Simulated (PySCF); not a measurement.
Excitations are Tamm–Dancoff values on a coarser integration grid. The basis has no diffuse functions, so Rydberg states are missing or too high.

Cartesian coordinates (Å):
```xyz
14

F      2.7003    -0.0537    -0.4535
H      2.3509     0.8510    -0.4110
F      1.7483     2.1941    -0.3342
H      0.8728     2.2691     0.0760
F     -0.4557     2.2843     0.7210
H     -1.2002     1.8554     0.2692
F     -2.2684     1.1448    -0.4509
H     -2.4214     0.2126    -0.2258
F     -2.5633    -1.2037     0.1458
H     -1.8076    -1.7825    -0.0415
F     -0.6030    -2.5776    -0.3484
H      0.2290    -2.3000     0.0656
F      1.4459    -1.7854     0.7215
H      1.9723    -1.1085     0.2661
```
Charge 0, spin multiplicity 1.

Question: Predict the S1 excitation (TDA), LUMO, total energy, T1 excitation (TDA) and S1 oscillator strength from PBE-D3(BJ)/def2-TZVP // B3LYP-D3(BJ)/def2-TZVP run with PySCF.

Answer: 
```json
{
 "S1 excitation (TDA)": "9.64 eV",
 "LUMO": "-0.63 eV",
 "total_energy": "-702.8571 Ha",
 "T1 excitation (TDA)": "9.50 eV",
 "S1 oscillator strength": "0.001"
}
```
